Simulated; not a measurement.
C$_{2}$H$_{6}$Te, charge -1, doublet, at the geometry of the source list (a state made from the parent by changing its charge; the spin is typed, not shown lowest) (core potentials on Te) (a gas-phase anion, which may not be bound at this level); the program with B3LYP/def2-SVP.

A correct input:

Input for the program:
Input:
```yaml
crystal:
  periodic: [false, false, false]
  atoms:
    - {symbol: C, position_ang: [1.58710000, -0.09640000, 0.02730000]}
    - {symbol: Te, position_ang: [0.06580000, 0.68660000, -1.30570000]}
    - {symbol: C, position_ang: [-1.58550000, 0.10180000, -0.03050000]}
    - {symbol: H, position_ang: [2.04770000, -0.97560000, -0.40480000]}
    - {symbol: H, position_ang: [2.34410000, 0.65480000, 0.20250000]}
    - {symbol: H, position_ang: [1.12590000, -0.36030000, 0.96760000]}
    - {symbol: H, position_ang: [-1.21530000, -0.55540000, 0.74240000]}
    - {symbol: H, position_ang: [-2.32110000, -0.42430000, -0.62090000]}
    - {symbol: H, position_ang: [-2.04860000, 0.96880000, 0.42210000]}
basis:
  gaussian:
    orbitals: def2-SVP
hamiltonian:
  xc: b3lyp
total_charge: -1
magnetization: {spin_polarized: true, initial_magnetization: 1}
```

It converges to -347.79421 Eh.

Edit:
```diff
   atoms:
-    - {symbol: C, position_ang: [1.58710000, -0.09640000, 0.02730000]}
+    - {symbol: C, position: [1.58710000, -0.09640000, 0.02730000]}
```

### Question
What does the program do after this edit?

### Answer
position was typed without its unit. The program stops before any SCF cycle: `Error: invalid value for 'crystal.atoms': an atom of a molecule in open space has symbol and position_ang alone`.

Edit:
```diff
-    - {symbol: H, position_ang: [2.34410000, 0.65480000, 0.20250000]}
+    - {symbol: H, position_ang: [1.81420000, 0.12896000, 0.07986000]}
```

### Question
Predict the outcome of the edited job.

### Answer
Two atoms were placed far too close. The run ends without an error, but with the wrong result: -344.83855 Eh against -347.79421 Eh for the correct input (2.96 Eh).

Edit:
```diff
 total_charge: -1
-magnetization: {spin_polarized: true, initial_magnetization: 1}
+magnetization: {spin_polarized: true, initial_magnetization: 3}
```

### Question
What does the program do after this edit?

### Answer
3 unpaired electrons were typed, another state of the same parity. The run ends without an error, but with the wrong result: -347.65543 Eh against -347.79421 Eh for the correct input (87.1 kcal/mol). Signs: <S^2> 3.75 in place of 0.75.

Edit:
```diff
   xc: b3lyp
-total_charge: -1
+total_charge: -1.5
 magnetization: {spin_polarized: true, initial_magnetization: 1}
```

### Question
What does the program do after this edit?

### Answer
The charge isn't a whole number. The program stops before any SCF cycle: `Error: invalid value for 'total_charge': a molecule in open space takes a whole number`.

Edit:
```diff
 crystal:
-  periodic: [false, false, false]
   atoms:
```

### Question
What happens when this is run?

### Answer
periodic was left out. The program stops before any SCF cycle: `Error: YAML parse error: error: line 2 column 3: crystal: missing field 'lattice' (a structure is typed as 'lattice' and 'atoms', a molecule's as 'atoms' in Å alone, or read from a run's directory, 'checkpoint')`.
